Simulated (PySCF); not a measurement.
# Substituent effects on chemical shifts

Parent skeleton `[NH:1]1[SiH2:2][NH:3][SiH2:4][NH:5][SiH2:6]1`; one hydrogen on atom 2 is replaced by X. Hydrogens on one atom are averaged.

PySCF 2.14 calculation with geometry from PBE0-D3(BJ)/def2-SVP and shieldings: GIAO PBE0/pcSseg-1; no relativistic terms, one computed conformer, one averaged value for each set of equivalent atoms, in vacuum.

Chemical shifts δ = σref − σ; NH3 for 15N; 29Si, 1H against TMS, all at this level.

Parent (X = H): N1/N3 37.8, Si2 -34.9, Si4/Si6 -34.9, N5 37.8, H(Si2) 5.23, H(Si4)/H(Si6) 5.23 ppm. Effects are Δδ = δ(X) − δ(H), positive for deshielding.

Problem. Order these by the shift of N5, most shielded first.
A. X = CONH2
B. X = OGeH3
C. X = CH=NMe
D. X = OiPr

Solution. B (-15.0 ppm), D (-12.2 ppm), C (-6.6 ppm), A (+0.6 ppm).

Experimental scales use liquid or dissolved standards, which lie at an offset from isolated NH3 (liquid NH3: subtract about 20 ppm). Unscaled 15N shifts of sp2 nitrogen come out 20 to 40 ppm too high even then.

Cost: 6 timed runs behind this (PBE0/pcSseg-1 NMR shielding; inputs of 15 to 25 atoms) took 25 s to 2.4 min of wall time each (median 91 s), on one thread of various AMD EPYC, Arm Neoverse and Intel Xeon processors (where recorded). Some hosts were shared with other jobs.
